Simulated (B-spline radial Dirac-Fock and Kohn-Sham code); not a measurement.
**Photoemission from Bh⁷⁺ at 2530 eV, detector at θ = 60°, φ = 180°**

System: bohrium as Bh⁷⁺, configuration 1s2 2s2 2p6 3s2 3p6 3d10 4s2 4p6 4d10 4f14 5s2 5p6 5d10 5f14 6s2 6p6 (predicted ground configuration). The computed values come from a B-spline atomic structure program: Dirac-Hartree-Slater photoionisation with a Latter tail; cross sections with all multipoles, angular parameters from the dipole term and its interference with E2. Thresholds are orbital energies of the model. For linearly polarised light dσ/dΩ = σ/(4π) [1 + β P₂(cos θ) + (δ + γ cos²θ) sin θ cos φ], with θ from the polarisation vector and φ the angle between the beam and the projection of the electron momentum on the plane normal to the polarisation. The dipole factor is 1 + βP₂ and the non-dipole term is the rest of the bracket. Open shells are filled statistically over j.

The run's input, task.json:

```json
{"items": [{
  "Z": 107,
  "q": 7,
  "cfg": [[1, 0, 2], [2, 0, 2], [2, 1, 6], [3, 0, 2], [3, 1, 6], [3, 2, 10], [4, 0, 2], [4, 1, 6], [4, 2, 10], [4, 3, 14], [5, 0, 2], [5, 1, 6], [5, 2, 10], [5, 3, 14], [6, 0, 2], [6, 1, 6]],
  "A": 270,
  "rrms": 5.9733,
  "do": "xps",
  "hv": [65.8, 68.5, 80, 100, 113.0, 147.0, 150, 216.0, 286.0, 300, 436.0, 850.0, 925.0, 965.0, 1000, 1090.0, 1253.6, 1800.0, 2530.0, 2984.4, 3290.0, 4630.0, 4680.0, 6550.0, 8480.0, 9251.7, 12000.0, 12400.0, 13900.0]
}]}
```

Run with: `python xray2_run.py task.json out`

```
subshell  threshold (eV)  σ (kb)      β      γ       δ  dipole factor  non-dipole term  dσ/dΩ (kb/sr)
   4p1/2          2383.4    9.22  -0.23  -0.31   0.389          1.029           -0.269          0.557
   4p3/2          1813.0    66.3   0.69   0.42   0.081          0.913           -0.161           3.97
   4d3/2          1473.3    97.1   0.62   0.15   0.043          0.923           -0.069           6.59
   4d5/2          1376.3     144   1.04   0.11   0.022          0.869           -0.042           9.50
   4f5/2           927.9     159   0.97   0.04   0.064          0.879           -0.063           10.3
   4f7/2           899.7     198   0.99   0.05   0.067          0.877           -0.070           12.7
      5s           712.1    5.58   1.11   0.93   0.004          0.862           -0.205          0.291
   5p1/2           618.1    4.72   1.21   1.01  -0.033          0.848           -0.189          0.247
   5p3/2           460.2    21.0   1.20   0.33  -0.006          0.851           -0.067           1.31
   5d3/2           321.6    23.8   1.06   0.03  -0.001          0.868           -0.005           1.64
   5d5/2           298.5    34.1   1.36  -0.02   0.002          0.830           +0.002           2.26
   5f5/2           137.8    21.6   1.13   0.15   0.064          0.858           -0.089           1.32
   5f7/2           133.3    26.7   1.13   0.17   0.066          0.858           -0.095           1.62
      6s           193.4    1.42   1.18   0.86   0.001          0.853           -0.187         0.0755
   6p1/2           160.9    1.11   1.34   0.87  -0.040          0.832           -0.154         0.0601
   6p3/2           129.0    4.23   1.26   0.29  -0.012          0.842           -0.052          0.266
```
